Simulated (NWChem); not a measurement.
|  | SMILES | formula | geometry optimised at |
|---|---|---|---|
| A | [Cl][Zr](=[NH])[NH2] | ZrN2H3Cl | PBE0/def2-SVP |
| B | [OH][In]([I])[I] | InHOI2 | PBE0/def2-SVP |
| C | I[Se]I | SeI2 | PBE0/def2-SVP |
| D | [F][Ca][SH] | CaHSF | PBE0/def2-SVP |

Task: Rank by dipole moment, lowest first, as NWChem gives it at PBE/def2-SVP; def2 core potentials past Kr. Flexible species stand in one conformer each, which need not be the lowest.

Result: C (0.11 D), B (1.11 D), A (3.32 D), D (4.03 D)
